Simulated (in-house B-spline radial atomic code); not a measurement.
## The lawrencium ion Lr¹³⁺: [Rn] 5f4

Level of theory: Dirac-Hartree-Fock, average of configuration, Fermi nucleus of rms radius 5.94651 fm; calculated with an all-electron radial atomic-structure program (B-spline basis).

Z_r = [3n² - l(l+1)]/(2<r>); Z_e = n√(-2ε); the last column is Slater's effective charge. Values are occupation-weighted means over j. An effective charge above Z reflects the relativistic contraction of the inner shells.

```
shell  electrons   ε (eV)  <r> (bohr)     Z_r     Z_e  Slater
   1s          2  -154460     0.01143  131.22  106.55  102.70
   2s          2   -30613     0.04703  127.57   94.87   98.85
   2p          6   -25076     0.04527  110.45   85.86   98.85
   3s          2  -8302.5      0.1233  109.52   74.11   91.75
   3p          6  -6761.4       0.129   96.90   66.88   91.75
   3d         10  -5341.2      0.1202   87.33   59.44   81.85
   4s          2  -2502.7      0.2652   90.49   54.25   75.25
   4p          6  -1986.5      0.2875   80.00   48.33   75.25
   4d         10  -1454.6      0.2999   70.02   41.36   63.85
   4f         14  -972.78       0.289   62.29   33.82   52.45
   5s          2  -809.53      0.5332   70.33   38.57   45.35
   5p          6  -633.49      0.5946   61.39   34.12   45.35
   5d         10  -438.54      0.6746   51.14   28.39   31.85
   6s          2  -311.93        1.04   51.94   28.73   21.85
   5f          4  -270.45      0.7911   39.82   22.29   23.95
   6p          6  -250.46       1.178   44.98   25.74   21.85
```

The least bound orbital is 6p3/2 at -238.9 eV, and it is also the most diffuse (<r> = 1.222 bohr). The part-filled 5f shell lies below the filled 6p shell in orbital energy.

Spin-orbit splittings of the orbital energies (j = l + 1/2 above j = l - 1/2 when positive): 2p 6835 eV, 3p 1634 eV, 3d 304.1 eV, 4p 455.5 eV, 4d 79.83 eV, 4f 22.3 eV, 5p 124.4 eV, 5d 19.55 eV, 5f 3.856 eV, 6p 34.6 eV.

For the 1s electron the small component carries 16.7 % of the norm, the zero-frequency Breit interaction raises the level by 766.6 eV, self-energy by 565.1 eV, and vacuum polarisation lowers it by 169.1 eV.

The density falls to 0.001 bohr⁻³ at 2.426 bohr; Σ<r²> = 26.13 bohr² gives, by the non-relativistic formula and without the paramagnetism of open shells, a Langevin diamagnetic susceptibility of -20.7×10⁻⁶ cm³/mol.

A run of the calculation behind this took 2.5 s of wall time on one thread (processor not recorded).
